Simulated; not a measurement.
Values are calculated unless marked as measured or tabulated.
Species: Fm. Configuration: [Rn] 5f12 7s2. Level of theory: Dirac Kohn-Sham, PBE, spin-unpolarised, spherical densities, point nucleus; open shells fill j = l - 1/2 first (a radial shooting solver on a logarithmic mesh with Libxc functionals).

Normalised radial functions P(r) = r R(r) (large component), r in bohr:

```
   r/bohr * 5d5/2, o 6p3/2, + 7s1/2 (the largest magnitude, 1.25, reaches the edge; | marks zero, & curves that meet)
 0.001317                             &+
 0.001814                             &+
 0.002498                             &+
  0.00344                             &+
 0.004776                             *&
 0.006577                             *&
 0.009057                             *&
  0.01247                             +*o
  0.01718                            +|* o
  0.02384                            +| *o
  0.03284                            +|  o *
  0.04522                            +| o     *
  0.06227                            o|+         *
  0.08645                         o   | +         *
    0.119                         o   |+    *
   0.1639                       *    +|o
   0.2258             *             + |     o
   0.3109                 *           +   o
   0.4316                       o     |  +     *
   0.5944                    o        |+                         *
   0.8186                         +   | o                        *
    1.127                        +    |              &
    1.565                             |+  *              o
    2.155                             |*      +    o
    2.968                             *     o     +
    4.087                             * o        +
    5.628                             &      +
    7.813                             &  +
    10.76                             &+
```

5d5/2: eigenvalue -129.92 eV, 2 radial nodes at r = 0.142, 0.379 bohr, <r> = 0.756 bohr, 90 % of the charge inside 1.10 bohr. 6p3/2: eigenvalue -21.665 eV, 4 radial nodes at r = 0.0561, 0.157, 0.355, 0.789 bohr, <r> = 1.70 bohr, 90 % of the charge inside 2.49 bohr. 7s1/2: eigenvalue -4.063 eV, 6 radial nodes at r = 0.0131, 0.0551, 0.142, 0.309, 0.647, 1.51 bohr, <r> = 3.85 bohr, 90 % of the charge inside 5.74 bohr.

Cost: the calculation behind this took 3.1 s of wall time on one thread (processor not recorded).
